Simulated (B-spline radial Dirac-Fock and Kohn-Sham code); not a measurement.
**How the levels of curium move as electrons are removed**

Calculated with a radial finite-basis atomic code, using relaxed Dirac-Fock hole states (ΔSCF) with Breit and QED corrections and a finite nucleus. Each ion is free and in its tabulated ground configuration. The model has no electron correlation.

Reference: Cm⁶²⁺, [Ar] 3d10 4s2 4p4, with L1 28330.8 eV, M2 9575.9 eV, M5 7627.3 eV, N1 4801.1 eV, N2,3 4369.1 eV. Shifts from it, in eV (a dash: the subshell is empty, belongs to an open shell averaged over j, or its hole state is left out as unreliable):

| ion | configuration | L1 | M2 | M5 | N1 | N2,3 |
| --- | --- | --- | --- | --- | --- | --- |
| Cm⁶³⁺ | [Ar] 3d10 4s2 4p3 | +118.1 | – | +104.3 | +77.3 | +81.8 |
| Cm⁶⁴⁺ | [Ar] 3d10 4s2 4p2 | +237.1 | +208.0 | +209.3 | +155.0 | +164.1 |
| Cm⁶⁵⁺ | [Ar] 3d10 4s2 4p1 | +357.0 | +313.1 | +315.1 | +233.2 | +246.9 |
| Cm⁶⁶⁺ | [Ar] 3d10 4s2 | +477.8 | +418.9 | +421.5 | +311.8 | – |
